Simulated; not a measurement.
The carbon ion C3+, 3 electrons, occupied as [He] 3s1 (not the ground configuration). Method: non-relativistic Kohn-Sham, LDA (Slater exchange, VWN5 correlation), spin-polarised, spherical densities, point nucleus; open shells are filled with parallel spins first; computed with a radial shooting solver on a logarithmic mesh with Libxc functionals.

X-ray form factor f0, the Fourier transform of the density (f0(0) = 3):

sin(theta)/lambda (1/angstrom)  f0 (electrons)
0.05                                     2.823
0.1                                      2.434
0.15                                     2.096
0.2                                      1.932
0.25                                     1.899
0.3                                      1.902
0.4                                      1.843
0.5                                      1.710
0.6                                      1.571
0.8                                      1.321
1                                        1.091
1.25                                     0.837
1.5                                      0.632
2                                        0.357

The run behind this took 0.08 s of wall time on one thread (processor not recorded).
